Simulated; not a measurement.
Cost and result for the atomization energy of C3H7As (`C=C(C)[AsH2]`) (11 atoms, 10 bonds).

```xyz
11

C    -0.901    0.821    1.118
C    -0.230    0.074    0.249
C     0.836    0.614   -0.646
As   -0.689   -1.825    0.166
H    -1.671    0.407    1.759
H    -0.699    1.885    1.218
H     1.789    0.105   -0.468
H     0.585    0.446   -1.697
H     0.981    1.686   -0.490
H    -0.755   -1.890   -1.358
H     0.754   -2.322    0.149
```

Total charge 0; spin multiplicity 1. Correlated methods include outer-core shells of As, which these sets cover unevenly. Scalar relativity is left out up to krypton. Geometry: relaxed with PBE0-D4/def2-TZVP. Program: an electronic-structure code. All runs use 4 threads of a server CPU on a shared host. Times are those of one run each, without the atoms' runs, and a repeat can differ threefold. Electronic energies, without spin–orbit coupling; frozen cores. CCSD(T)/CBS adds CCSD(T) − MP2 in def2-TZVPP to the MP2 limit, and its time is that of the two runs behind it. T1 = 0.011. With those shells the extrapolation isn't a true limit. B3LYP takes the VWN-RPA correlation (the form of Gaussian; ORCA's B3LYP/G).

CCSD(T)/CBS is a level of theory with its own doubt, some kJ/mol a heavy atom from the limit and from the frozen cores, so smaller differences don't rank the functionals.

| level | functions | wall time | atomization (kcal/mol) | difference from CCSD(T)/CBS | per bond |
| --- | --- | --- | --- | --- | --- |
| LDA (SPW92)/def2-TZVPP | 239 | 1.5 s | 1098.2 | 137.4 | 13.7 |
| BLYP-D4/def2-TZVPP | 239 | 2.3 s | 964.2 | 3.4 | 0.3 |
| revPBE-D4/def2-TZVPP | 239 | 2.5 s | 960.6 | -0.2 | 0.0 |
| r2SCAN-D4/def2-TZVPP (with forces) | 239 | 6 s | 963.7 | 2.9 | 0.3 |
| B3LYP-D4/def2-TZVPP (with forces) | 239 | 6.5 s | 966.2 | 5.4 | 0.5 |
| PBE-QIDH/def2-TZVPP | 239 | 7.5 s | 956.0 | -4.8 | -0.5 |
| r2SCANh-D4/def2-TZVPP | 239 | 7.5 s | 958.8 | -2.0 | -0.2 |
| CCSD(T)/def2-SVP | 109 | 8.5 s | 914.8 | -46.0 | -4.6 |
| B97M-V/def2-TZVPP | 239 | 11 s | 966.6 | 5.8 | 0.6 |
| ωB97M-V/def2-TZVPP (with forces) | 239 | 15 s | 962.9 | 2.1 | 0.2 |
| MP2/def2-QZVPP | 470 | 31 s | 956.5 | -4.3 | -0.4 |
| CCSD(T)/def2-TZVPP | 239 | 3.2 min | 939.6 | -21.2 | -2.1 |
| CCSD(T)/CBS(def2) | – | 3.7 min | 960.8 | 0.0 | 0.0 |

In def2-TZVPP, CCSD(T) changes the Hartree–Fock value by +237.1 kcal/mol (the triples alone add +13.9 kcal/mol) and MP2 by +241.6 kcal/mol; breaking electron pairs costs correlation energy, which Hartree–Fock lacks. From r2SCAN to r2SCAN0 (25 % exact exchange), in def2-TZVPP and without D4, the atomization energy moves by −12.1 kcal/mol: exact exchange takes away binding that semilocal exchange gives to molecules. At CCSD(T), def2-SVP lies −46.0 kcal/mol from the extrapolated value and def2-TZVPP −21.2 kcal/mol: correlation converges slowly with the basis, and small sets miss more of it in the bonded molecule than in its fragments.
